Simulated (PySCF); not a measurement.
## Electron correlation in Mg (magnesium, neutral)

[Ne] 3s1 3d1, high-spin 3D determinant (an excited configuration). All numbers are calculated (PySCF 2.14, scalar relativity by spin-free X2C-1e, in aug-cc-pCVTZ-DK with one added diffuse shell each of s, p, d, f type (9s8p6d4f, 91 functions)). Frozen: [Ne]; 2 electrons correlated.

With two correlated electrons CCSD is exact within the correlated space (frozen core and kept virtual orbitals).

```json
{"level": "CCSD", "correlation energy (mhartree)": "-4.57"}
```

Diagnostics: T1 = 0.025, D1 = 0.0489, largest double amplitude 0.060.

Task: Is a single reference adequate?

Result: Yes: T1 lies below 0.03 and no double amplitude reaches 0.07.
